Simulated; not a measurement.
These are the eigenvalues of the occupied orbitals of an atom or ion with whole-number occupations (eV). All-electron calculation, scalar-relativistic Kohn-Sham, Wu-Cohen GGA, spin-polarised, spherical densities, finite nucleus; Fermi nuclear charge, rms radius of each element as measured or else 0.836 A^(1/3) + 0.57 fm. Program: a radial shooting solver on a logarithmic mesh with Libxc functionals.

orbital  eigenvalue
1s up     -138999.9
1s down   -138999.7
2s up     -26768.05
2s down   -26767.97
2p up     -21626.35
2p down   -21626.25
3s up     -6929.772
3s down   -6929.301
3p up     -5526.114
3p down   -5525.615
3d up     -4441.018
3d down   -4440.609
4s up     -1853.967
4s down   -1853.596
4p up     -1396.745
4p down   -1396.409
4d up     -983.5484
4d down   -983.1790
4f up     -562.9792
4f down   -562.4721
5s up     -441.1578
5s down   -439.6981
5p up     -295.1372
5p down   -293.3457
5d up     -154.7310
5d down   -152.5868
6s up      -81.2814
6s down    -78.2410
6p up      -46.5389
6p down    -43.5343
5f up      -27.6001
5f down    -24.8906
7s up      -17.3795
6f up       -3.3734

Which element is it, and in what charge state? The configuration may be excited. Open shells, if any, are filled with parallel spins first.

Answer. Z = 99, einsteinium, charge +1: Es+ in [Hg] 5f11 6p4 7s1 6f2. The list shows which subshells hold electrons but not how many an open one holds; the 1s level, -5108.2 hartree, gives Z - s = 101.1 by -(Z - s)^2/2, which with screening and relativity narrows Z to a few neighbours, and the depths of the outer levels then fix element, charge and occupations together.

Timing: the run behind this took 0.32 s on one thread (processor not recorded).
